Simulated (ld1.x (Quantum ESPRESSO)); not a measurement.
Logarithmic derivatives: osmium, ultrasoft

osmium (Os), ultrasoft, made with ld1.x (Quantum ESPRESSO) 7.5 (LDA (PZ), scalar-relativistic). Core [Xe] 4f14, reference 5d6 6s1 6p0 (charge +1). Waves: 6s (bound): rcut 2.30, rcutus 2.45 bohr; 6s channel at 0.45 Ry: rcut 2.30, rcutus 2.45 bohr; 6p (bound, empty): rcut 2.45, rcutus 3.35 bohr; 6p channel at 2.15 Ry: rcut 2.45, rcutus 3.35 bohr; 5d (bound): rcut 1.75, rcutus 2.45 bohr; 5d channel at -0.6 Ry: rcut 1.75, rcutus 2.45 bohr. Local part: all-electron potential smoothed inside 1.85 bohr (lloc = -2). Core correction: none. Augmentation charge: built from norm-conserving waves at rcut, not smoothed further.

The phase is arctan(r·u′/u) with u = r·R(r), unwrapped; energies in Ry, scanned from -3 to 5 Ry. A pole is an energy at which the radial function vanishes at the test radius. The pseudo phase is shifted by a multiple of π to meet the all-electron one at the reference energy, and phase errors are pseudo minus all-electron; the curves can meet again beyond the range given. Levels narrower than the energy grid can be missing from the lists of poles.

| channel | radius (bohr) | reference energy (Ry) | poles, all-electron | poles, pseudo | unbroken range about the reference energy with phases within 0.05 rad | phase error 1 Ry above the reference energy (rad) |
| --- | --- | --- | --- | --- | --- | --- |
| s | 3.67 | -0.99 | -0.57, 3.48 | -0.57, 3.56 | the whole range | -0.000 |
| p | 3.67 | -0.54 | 0.34, 4.69 | 0.33, 3.67 | below 3.6 | -0.003 |
| d | 3.67 | -1.06 | -0.99, 1.97 | -0.99, 1.97 | below 3.8 | -0.000 |

Phases in the p channel:

```tsv
E (Ry)	all-electron	pseudo
-3.00	1.386	1.385
-2.76	1.375	1.374
-2.52	1.361	1.360
-2.28	1.344	1.343
-2.04	1.322	1.320
-1.80	1.292	1.290
-1.56	1.248	1.247
-1.32	1.179	1.177
-1.08	1.048	1.046
-0.84	0.721	0.719
-0.60	-0.270	-0.271
-0.36	-1.112	-1.113
-0.12	-1.383	-1.385
0.12	-1.504	-1.506
0.36	-1.576	-1.579
0.60	-1.630	-1.633
0.84	-1.677	-1.682
1.08	-1.727	-1.732
1.32	-1.787	-1.794
1.56	-1.874	-1.882
1.80	-2.025	-2.036
2.04	-2.374	-2.384
2.28	-3.266	-3.248
2.52	-4.050	-4.031
2.76	-4.342	-4.334
3.00	-4.472	-4.473
3.24	-4.545	-4.557
3.48	-4.593	-4.626
3.72	-4.628	-4.758
3.96	-4.654	-7.614
4.20	-4.676	-7.745
4.44	-4.695	-7.784
4.68	-4.712	-7.808
4.92	-4.727	-7.827
```

The run behind this took 2.8 s on one thread (processor not recorded).
